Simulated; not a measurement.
Reaction (substitution at a C–C bond): `N=CC(F)([SiH3])S` + `[SiH3][TeH]` → `N=C[Te][SiH3]` + `FC([SiH3])S`

Gas-phase electronic energies from the program, PBE0-D4/def2-TZVP geometries. CCSD(T)/CBS is the MP2 limit (def2-TZVPP, def2-QZVPP) plus CCSD(T) − MP2 in def2-TZVPP, frozen cores. DFT in def2-TZVPP. B3LYP here is the variant with VWN-RPA as its local correlation; programs differ in this. Elements past krypton have def2 core potentials. For Te outer-core shells are correlated without core-valence functions, which leaves a few kJ/mol of doubt a bond. Each species was taken in one conformer, which may not be the lowest.

```json
{"level": "PBE-D4", "ΔE (kJ/mol)": "0.1", "difference from CCSD(T)/CBS": "-9.8"}
{"level": "r2SCAN-D4", "ΔE (kJ/mol)": "6.2", "difference from CCSD(T)/CBS": "-3.7"}
{"level": "PBE0-D4", "ΔE (kJ/mol)": "10.4", "difference from CCSD(T)/CBS": "0.5"}
{"level": "B3LYP-D4", "ΔE (kJ/mol)": "5.7", "difference from CCSD(T)/CBS": "-4.2"}
{"level": "ωB97X-V", "ΔE (kJ/mol)": "18.3", "difference from CCSD(T)/CBS": "8.4"}
{"level": "ωB97M-V", "ΔE (kJ/mol)": "17.9", "difference from CCSD(T)/CBS": "8.0"}
{"level": "B2PLYP", "ΔE (kJ/mol)": "6.7", "difference from CCSD(T)/CBS": "-3.2"}
{"level": "PBE", "ΔE (kJ/mol)": "-1.3", "difference from CCSD(T)/CBS": "-11.2"}
{"level": "r2SCAN", "ΔE (kJ/mol)": "5.5", "difference from CCSD(T)/CBS": "-4.4"}
{"level": "PBE0", "ΔE (kJ/mol)": "9.1", "difference from CCSD(T)/CBS": "-0.8"}
{"level": "B3LYP", "ΔE (kJ/mol)": "3.8", "difference from CCSD(T)/CBS": "-6.1"}
{"level": "HF/def2-TZVPP", "ΔE (kJ/mol)": "23.8", "difference from CCSD(T)/CBS": "13.9"}
{"level": "MP2/def2-TZVPP", "ΔE (kJ/mol)": "11.0", "difference from CCSD(T)/CBS": "1.1"}
{"level": "SCS-MP2/def2-TZVPP", "ΔE (kJ/mol)": "11.7", "difference from CCSD(T)/CBS": "1.8"}
{"level": "CCSD/def2-TZVPP", "ΔE (kJ/mol)": "17.4", "difference from CCSD(T)/CBS": "7.5"}
{"level": "CCSD(T)/def2-TZVPP", "ΔE (kJ/mol)": "14.1", "difference from CCSD(T)/CBS": "4.2"}
{"level": "HF/def2-QZVPP", "ΔE (kJ/mol)": "22.8", "difference from CCSD(T)/CBS": "12.9"}
{"level": "MP2/def2-QZVPP", "ΔE (kJ/mol)": "8.3", "difference from CCSD(T)/CBS": "-1.6"}
{"level": "SCS-MP2/def2-QZVPP", "ΔE (kJ/mol)": "9.1", "difference from CCSD(T)/CBS": "-0.8"}
{"level": "HF/CBS(def2)", "ΔE (kJ/mol)": "22.7", "difference from CCSD(T)/CBS": "12.8"}
{"level": "MP2/CBS(def2)", "ΔE (kJ/mol)": "6.8", "difference from CCSD(T)/CBS": "-3.1"}
{"level": "CCSD/CBS(def2)", "ΔE (kJ/mol)": "13.1", "difference from CCSD(T)/CBS": "3.2"}
{"level": "CCSD(T)/CBS", "ΔE (kJ/mol)": "9.9", "difference from CCSD(T)/CBS": "0"}
```

Largest T1 diagnostic among the species: 0.014.

In def2-TZVPP, CCSD(T) changes the Hartree–Fock value by −9.7 kJ/mol (the triples alone add −3.3 kJ/mol) and MP2 changes it by −12.7 kJ/mol. From PBE to PBE0 (25 % exact exchange), in def2-TZVPP and without D4, ΔE moves by +10.4 kJ/mol.

CCSD(T)/CBS has its own doubt, a few kJ/mol and more with outer-core shells, so smaller differences from it don't rank the levels.

Wall-clock times of runs on species here (6 to 12 atoms): PBE-D4/def2-TZVPP single point (4 runs), 1.8 to 4.1 s each on 2 to 4 threads, plus one NVIDIA H100 GPU for one of the runs; r2SCAN-D4/def2-TZVPP single point (4 runs), 3.5 to 6 s each on 2 to 4 threads, plus one NVIDIA H100 GPU for one of the runs; wB97X-V/def2-TZVPP single point (4 runs), 5 to 11 s each on 2 to 4 threads, plus one NVIDIA H100 GPU for one of the runs; B97M-V/def2-TZVPP single point (2 runs), 7.5 to 12 s each on 2 threads; PBE0-D4/def2-TZVP relaxation (4 runs), 12 to 52 s each on 2 to 4 threads, plus one NVIDIA H100 GPU for one of the runs; PBE0-D4/def2-TZVP vibrational analysis (2 runs), 53 s to 2.3 min each on 2 threads. They ran on various AMD EPYC and Arm Neoverse processors (where recorded). Some hosts and some GPUs were shared with other jobs. The program was a development build.
